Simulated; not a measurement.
Results at the PBE0-D4/def2-TZVP geometry: zero-point energy (PBE0-D4/def2-TZVP) 260.2 kJ/mol; HOMO–LUMO gap (PBE/def2-TZVPP) 5.28 eV; HOMO–LUMO gap (PBE0/def2-TZVPP) 7.24 eV.

Each molecule was computed in one conformer, which needn't be the lowest.

Question: Which molecule gave them?
A. `[BH3-][AsH3+]`
B. `C[BH-](C)[SH2+]`
C. `[CH3][In-]([CH3])([F])[PH3+]`
D. `C[B-](C)([NH3+])F`

Answer: C. The others give `C[B-](C)([NH3+])F`: 315.9, 5.17, 7.46; `[BH3-][AsH3+]`: 141.5, 6.54, 8.74; `C[BH-](C)[SH2+]`: 275.9, 5.37, 7.69.

Wall-clock times of runs on species here: PBE0-D4/def2-TZVP vibrational analysis (4 runs), 34 s to 6.1 min each. They ran on 4 to 8 threads of various AMD EPYC and Arm Neoverse processors. Shared hosts; development build.
